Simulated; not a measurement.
Reactions of C₄H₇Cl (`C=CCCCl`).

Isolated molecules relaxed with PBE0-D4/def2-TZVP; ΔE leaves out vibrations. CBS: MP2 limit from def2 TZ/QZ plus the TZ coupled-cluster correction, frozen cores. This one scheme is used for every species. Functionals use def2-TZVPP. def2 core potentials past Kr. For Br, Te outer-core shells are correlated without core-valence functions, which leaves a few kJ/mol of doubt a bond. Scalar relativity is left out up to krypton. One conformer a species, not always the lowest.

```
                                                      reaction  CCSD/CBS(def2) (eV)  PBE-D4 (eV)
                         `C=CCCCl` + `N=O` → `C=CN=O` + `CCCl`                -0.26        -0.47
`C=CCCCl` + `[CH3][AlH][CH3]` → `[CH3][AlH][CH2]CCl` + propene                 0.08         0.03
                        `C=CCCCl` + propane → `C=CCCCCC` + HCl                -0.17        -0.11
            `C=CCCCl` + `[OH][AlH2]` → `C=CC[O][AlH2]` + `CCl`                 0.62         0.56
                      `C=CCCCl` + `OCF` → `FCOCCCl` + ethylene                 0.48         0.48
                                `C=CCCCl` + H₂ → `C=CCC` + HCl                -0.85        -0.75
                `C=CCCCl` + silanol → `[SiH3]OCCCl` + ethylene                 0.57         0.58
                       `C=CCCCl` + H₂Te → `ClC[TeH]` + propene                 0.13         0.12
                         `C=CCCCl` + CH₃NH₂ → `C=CNC` + `CCCl`                 0.02        -0.15
                            `C=CCCCl` + HBr → `C=CCBr` + `CCl`                 0.20         0.15
```

**Question.** Give the CCSD(T)/CBS values in the same order. (An estimate is asked.)

**Answer.** The program gave: -0.29, 0.08, -0.18, 0.63, 0.49, -0.80, 0.58, 0.12, 0.02, 0.19 eV.

Largest T1 diagnostic: 0.015, for `C=CN=O`.

Wall-clock times of runs on species here (2 to 21 atoms): PBE-D4/def2-TZVPP single point (26 runs), 0.1 to 11 s each on 2 to 4 threads, plus one NVIDIA H100 GPU for one of the runs; PBE0-D4/def2-TZVP vibrational analysis (22 runs), 0.15 s to 2.8 min each on 2 to 4 threads. They ran on various AMD EPYC, Arm Neoverse and Intel Xeon processors (where recorded). Some hosts and some GPUs were shared, and the program was a development build.
